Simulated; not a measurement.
Results of a calculation; reference values are marked as such.
All-electron atom: Li2+ in 1s1 (the NIST ground configuration).

Code: a radial shooting solver on a logarithmic mesh with Libxc functionals. Model: scalar-relativistic Kohn-Sham, PBE, spin-unpolarised, spherical densities, finite nucleus; Fermi nuclear charge, rms radius 2.444 fm; without spin polarisation the odd electron is poorly described.

Energy parts (eV):
| part | energy |
|---|---|
| total | -118.222 |
| kinetic | 117.827 |
| electron-nucleus | -240.209 |
| Hartree | 24.856 |
| exchange-correlation | -20.696 |

Orbitals (lengths in bohr, moments of r in powers of bohr; <r^-3> diverges for s and p1/2; r(90%) holds 90 % of the orbital's charge):
| orbital | occ. | eigenvalue (eV) | <r^-3> | r(90%) | <1/r> |
|---|---|---|---|---|---|
| 1s | 1 | -98.9214 | - | 0.921 | 2.943 |

The highest occupied level is 1s at -98.921 eV. The density falls to 0.001 e/bohr^3 at r = 1.56 bohr.

Cost: the calculation behind this took 0.02 s on one thread of Arm Neoverse V2. The host was shared, so the time is rough.
